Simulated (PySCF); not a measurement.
Order these species by their calculated properties.

All species are isolated and taken at one optimised geometry, non-relativistic unless stated; the electronic structure was computed with PySCF and density fitting.

Dipoles, sizes and rotational constants follow the conformer. The torsions of the flexible species, by atom-mapped SMILES:
- `[CH:1]#[C:2][CH2:3][CH2:4][C:5]1=[CH:6][C:7]1=[CH2:8]`: C2–C3–C4–C5 -179°, C3–C4–C5–C6 -1°
- `[CH2:1]=[CH:2][C@@H:3]([F:4])[C:5](=[O:6])[NH:7][CH3:8]`: C1–C2–C3–F4 -8°, C2–C3–C5–O6 76°, C3–C5–N7–C8 180°
- `[CH:1]#[C:2][C@@:3]1([CH:4]=[CH2:5])[CH2:6][C:7]1=[CH2:8]`: C2–C3–C4–C5 -168°
- `[O:1]=[CH:2][NH:3][C@@H:4]1[CH2:5][CH2:6][C@H:7]1[F:8]`: O1–C2–N3–C4 1°, C2–N3–C4–C5 -124°

The conformers of `F[C@@H]1C[C@]2(F)O[C@]2(F)[C@@H]1F` aren't listed.

(1) Rank by lowest singlet excitation, highest first (TDDFT PBE0/def2-SVPD at GFN2-xTB geometries).
A. `C#C[C@@]1(C=C)CC1=C`
B. `O=CN[C@@H]1CC[C@H]1F`
C. `C=C[C@@H](F)C(=O)NC`
D. `C#CCCC1C(=C)C=1`
E. `[C@]12(O[C@@]2(F)C[C@H]([C@H]1F)F)F`

(2) Rank by lowest triplet excitation (Tamm–Dancoff), lowest first (TDA PBE0/def2-SVPD at GFN2-xTB geometries).
A. `C1(=C)[C@@](C#C)(C1)C=C`
B. `C=C[C@@H](F)C(=O)NC`
C. `O=CN[C@@H]1CC[C@H]1F`
D. `F[C@@H]1C[C@]2(F)O[C@]2(F)[C@@H]1F`

(3) Give the two extremes of that set in kJ/mol.

(4) Rank by static isotropic polarisability, lowest first (PBE0/def2-SVPD at GFN2-xTB geometries).
A. `F[C@@H]1C[C@]2(F)O[C@]2(F)[C@@H]1F`
B. `O=CN[C@@H]1CC[C@H]1F`
C. `C#CCCC1=CC1=C`
D. `C=C[C@@H](F)C(=O)NC`
E. `C1[C@](C1=C)(C=C)C#C`

(5) Give the two extremes of that set as polarisability volumes in Å³.

(6) Rank by electronic spatial extent ⟨r²⟩ about the centre of nuclear charge, lowest first (PBE0/def2-SVPD at GFN2-xTB geometries).
A. `C([C@H](F)C=C)(=O)NC`
B. `C#C[C@@]1(C=C)CC1=C`
C. `C(#C)CCC1C(=C)C=1`
D. `O=CN[C@@H]1CC[C@H]1F`

(7) Give the two extremes of that set in Å².

(8) Rank by dipole moment, highest first (PBE0/def2-SVPD at GFN2-xTB geometries).
A. `C#C[C@@]1(C=C)CC1=C`
B. `O=CN[C@@H]1CC[C@H]1F`
C. `C#CCCC1=CC1=C`
D. `C=C[C@@H](F)C(=O)NC`

(9) Give the two extremes of that set in atomic units.

(10) Rank by HOMO–LUMO gap, lowest first (PBE0/def2-SVPD at GFN2-xTB geometries).
A. `C#C[C@@]1(C=C)CC1=C`
B. `C=C[C@@H](F)C(=O)NC`
C. `F[C@@H]1C[C@]2(F)O[C@]2(F)[C@@H]1F`
D. `O=CN[C@@H]1CC[C@H]1F`
E. `C#CCCC1=CC1=C`

## Answers

(1) E (7.63 eV), B (5.80 eV), C (5.69 eV), A (5.41 eV), D (4.53 eV).

(2) A (4.09 eV), B (4.40 eV), C (5.25 eV), D (7.21 eV).

(3) `C#C[C@@]1(C=C)CC1=C`: 394 kJ/mol; `F[C@@H]1C[C@]2(F)O[C@]2(F)[C@@H]1F`: 696 kJ/mol.

(4) A (59.5 au), B (70.1 au), D (73.2 au), E (91.9 au), C (93.4 au).

(5) `F[C@@H]1C[C@]2(F)O[C@]2(F)[C@@H]1F`: 8.81 Å³; `C#CCCC1=CC1=C`: 13.84 Å³.

(6) B (955 bohr²), A (1060 bohr²), D (1075 bohr²), C (1464 bohr²).

(7) `C#C[C@@]1(C=C)CC1=C`: 267 Å²; `C#CCCC1=CC1=C`: 410 Å².

(8) B (4.85 D), D (2.50 D), C (1.91 D), A (0.71 D).

(9) `C#C[C@@]1(C=C)CC1=C`: 0.28 au; `O=CN[C@@H]1CC[C@H]1F`: 1.91 au.

(10) E (5.64 eV), A (6.73 eV), B (7.18 eV), D (7.93 eV), C (8.83 eV).

Cost: 5 timed runs behind this (TDDFT PBE0/def2-SVPD; inputs of 14 to 16 atoms) took 37 to 63 s of wall time each (median 45 s), on one thread of various Arm Neoverse and Intel Xeon processors. The hosts were shared with other jobs.
